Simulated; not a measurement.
PBE against CCSD(T) for [AuH2]−, multiplicity 1. Each level is taken at its own relaxed geometries (where no basis is named, def2-TZVPD with def2 ECPs; no orbitals frozen; DFT functionals carry a dispersion term only where D3 is named).

The structure compared is the lowest at CCSD(T) among those that both levels reach and that pass the checks made (modes over 15 cm⁻¹, clear bonding, no singlet with degenerate open orbitals and, where defined, T1 under 0.022 for singlets or 0.03 for open shells and <S²> within 0.1 of the pure value). Its geometry at PBE:

```xyz
3

Au     0.0000     0.0000    -0.0001
H      1.6691     0.0000     0.0000
H     -1.6691     0.0000     0.0000
```
Charge -1, spin multiplicity 1.

```csv
quantity,HF,PBE,r2SCAN0,MP2,CCSD(T)
mean Au–H bond (Å),1.688,1.669,1.653,1.628,[?]
highest mode (cm⁻¹),1868,1928,2011,2156,[?]
harmonic zero-point energy (kcal/mol),7.06,7.16,7.47,7.88,[?]
```

Estimate the withheld CCSD(T) values from the levels shown.


- mean Au–H bond (Å), CCSD(T): 1.652
- highest mode (cm⁻¹), CCSD(T): 2010
- harmonic zero-point energy (kcal/mol), CCSD(T): 7.43

PBE − CCSD(T): mean Au–H bond (Å) +0.017; highest mode (cm⁻¹) -82; harmonic zero-point energy (kcal/mol) -0.27.

The ab initio and DFT runs are restricted. Only some starts were tried; other isomers or loose complexes may lie lower. Modes are matched by rank, not by symmetry. 

CCSD(T) is a level with limits of its own, so these are differences from it and not errors. Differences are taken before rounding.
Like structures have the same bonds, angles within 12° and torsions within 30°; open shells and d-metal species must also agree within 0.045 Å and 12 % in the top mode, and such a diatomic may not be both longer by over 0.015 Å and stiffer by over 3 % at one level, to screen out the grossest mismatches of electronic state.
Spin–orbit coupling is left out, which matters for heavy atoms.
CCSD(T): Frozen orbitals beyond the core potentials: 0.
Bonds are judged by distance (1.2 times the sum of covalent radii, 1.32 for bridging hydrogen, 1.5 where pieces are held stiffly; atoms across a flat four-ring of two O, N, S or halogen bridges, and doubly bridged s-block atoms, are not joined).
